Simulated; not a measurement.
Trial structure: C2H10Si2 (intended: SMILES CC[SiH2][SiH3]), torsions set: C1-C2-Si3-Si4 = -60 deg, H5-C1-C2-Si3 = 180 deg, C2-Si3-Si4-H12 = -60 deg.

```xyz
14

C      1.5641     0.5849    -0.6899
C      1.1166     0.2136     0.7181
Si    -0.3539    -0.9485     0.6792
Si    -2.0746     0.0195    -0.3674
H      2.4342     1.2721    -0.6319
H      0.7448     1.0996    -1.2349
H      1.8676    -0.3240    -1.2519
H      1.9517    -0.2882     1.2505
H      0.8365     1.1317     1.2763
H      0.0151    -2.1891    -0.0185
H     -0.7525    -1.2661     2.0582
H     -2.4485     1.2488     0.3473
H     -3.2167    -0.9061    -0.3896
H     -1.6845     0.3518    -1.7455
```
Charge 0, spin multiplicity 1.

Level of theory: PBE0/def2-TZVP, restricted.

After 9 energy evaluations the energy has fallen by 15.09 kJ/mol and the intended bonds are there. The end point (C1): minimum. The set torsions now read -62, -179, -59°.

Final geometry:
```xyz
14

C      1.6744     0.6020    -0.6751
C      1.1573     0.2175     0.7079
Si    -0.3317    -0.9379     0.6817
Si    -2.1984     0.0096    -0.3751
H      2.5504     1.2521    -0.6076
H      0.9162     1.1346    -1.2552
H      1.9638    -0.2796    -1.2529
H      1.9456    -0.2786     1.2846
H      0.8847     1.1122     1.2776
H      0.0224    -2.2002    -0.0311
H     -0.7195    -1.3028     2.0750
H     -2.6006     1.2727     0.3049
H     -3.3520    -0.9303    -0.3331
H     -1.9128     0.3285    -1.8016
```

Bonds are judged by distance (1.2 times the sum of covalent radii, 1.32 for bridging hydrogen, 1.5 where pieces are held stiffly; atoms across a flat four-ring of two O, N, S or halogen bridges, and doubly bridged s-block atoms, are not joined).

The first relaxation and Hessian took about 11 core-minutes (a rough figure).
